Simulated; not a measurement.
Reactions of `N=C([SeH])[SiH2]Cl`.

Program: an electronic-structure code. Geometries: PBE0-D4/def2-TZVP. ΔE: electronic, gas phase. CCSD(T)/CBS is the MP2 limit (def2-TZVPP, def2-QZVPP) plus CCSD(T) − MP2 in def2-TZVPP, frozen cores. This one scheme is used for every species. DFT in def2-TZVPP. def2 core potentials past Kr. For Ge, Sb, Se outer-core shells are correlated without core-valence functions, which leaves a few kJ/mol of doubt a bond. Scalar relativity is left out up to krypton. One conformer a species, not always the lowest. Close contacts that the SMILES don't draw, and that count in the energies: Cl···B 2.18 Å in `B[SiH](N)Cl`.

```csv
reaction,CCSD/CBS(def2) (eV),B2PLYP (eV),CCSD(T)/CBS(def2) (eV)
`N=C([SeH])[SiH2]Cl` + `NBO` → `NBO[SiH2]Cl` + `N=C[SeH]`,-1.10,-1.11,-1.04
`N=C([SeH])[SiH2]Cl` + `C[NH][GeH2][Cl]` → `C[N]([SiH2]Cl)[GeH2][Cl]` + `N=C[SeH]`,-0.71,-0.68,-0.69
`N=C([SeH])[SiH2]Cl` + `BC` → `CB[SiH2]Cl` + `N=C[SeH]`,0.19,0.20,0.23
`N=C([SeH])[SiH2]Cl` + `[NH2][AlH][CH2][SiH3]` → `[NH2][AlH][CH2][SiH2]Cl` + `N=C([SiH3])[SeH]`,-0.07,-0.06,-0.07
`N=C([SeH])[SiH2]Cl` + `O[SiH](Cl)Cl` → `Cl[SiH2]O[SiH](Cl)Cl` + `N=C[SeH]`,-1.22,-1.20,-1.16
`N=C([SeH])[SiH2]Cl` + `[Cl][SbH2]` → `Cl[SiH2][SbH2]` + `N=C(Cl)[SeH]`,0.87,0.82,0.84
`N=C([SeH])[SiH2]Cl` + `NCOC=O` → `O=COC[SiH2]Cl` + `N=C(N)[SeH]`,-0.20,-0.25,-0.20
`N=C([SeH])[SiH2]Cl` + H–F → `F[SiH2]Cl` + `N=C[SeH]`,-1.44,-1.52,-1.37
`N=C([SeH])[SiH2]Cl` + `B[SiH2]N` → `N=C([SiH3])[SeH]` + `B[SiH](N)Cl`,-0.02,-0.12,-0.10
`N=C([SeH])[SiH2]Cl` + `N[SiH](O)O` → `O[SiH](O)N[SiH2]Cl` + `N=C[SeH]`,-0.75,-0.74,-0.71
```

Largest T1 diagnostic: 0.015, for `NCOC=O`.

Wall-clock times of runs on species here (2 to 13 atoms): PBE0-D4/def2-TZVPP single point (25 runs), 0.15 to 8.5 s each on 2 to 4 threads, plus one NVIDIA H100 GPU for 3 of the runs; PBE0-D4/def2-TZVP vibrational analysis (18 runs), 1.2 s to 4.7 min each on 2 to 4 threads. They ran on various AMD EPYC, Arm Neoverse and Intel Xeon processors (where recorded). Some hosts and some GPUs were shared, so the times are rough. The program was a development build.
